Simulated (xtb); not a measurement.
ClO2W (SMILES [O]=[W](=[O])[Cl]), doublet, geometry from GFN2-xTB (such geometries of metal compounds can be far from the true shape) (the multiplicity is a formal guess). The geometry isn't relaxed with GFN1-xTB, and the gradient norm there is still 0.047 Eh/bohr, so the frequencies and zero-point energy of this run aren't those of a relaxed molecule.

The xtb input:
```
$ xtb mol.xyz --gfn 1 --uhf 1 --hess --json

# file mol.xyz
4

W      0.10569345    -0.14536463     0.11632561
O      1.67571442    -0.57054583    -0.30281806
O     -0.63881661    -0.85554319     1.44402192
Cl    -0.94802926     1.30386438    -1.04339564
```

What does this run give for the dipole moment, harmonic frequencies (imaginary ones negative), zero-point energy, total energy, partial charges in atom order?


```
Quantity                                                                         Value
----------------------------------------------  --------------------------------------
dipole moment                                                                   3.61 D
harmonic frequencies (imaginary ones negative)      -90, 85, 186, 530, 1079, 1136 cm⁻¹
zero-point energy                                                         4.3 kcal/mol
total energy                                                               -16.0014 Eh
partial charges in atom order                   W1 1.69, O2 -0.68, O3 -0.68, Cl4 -0.33
```
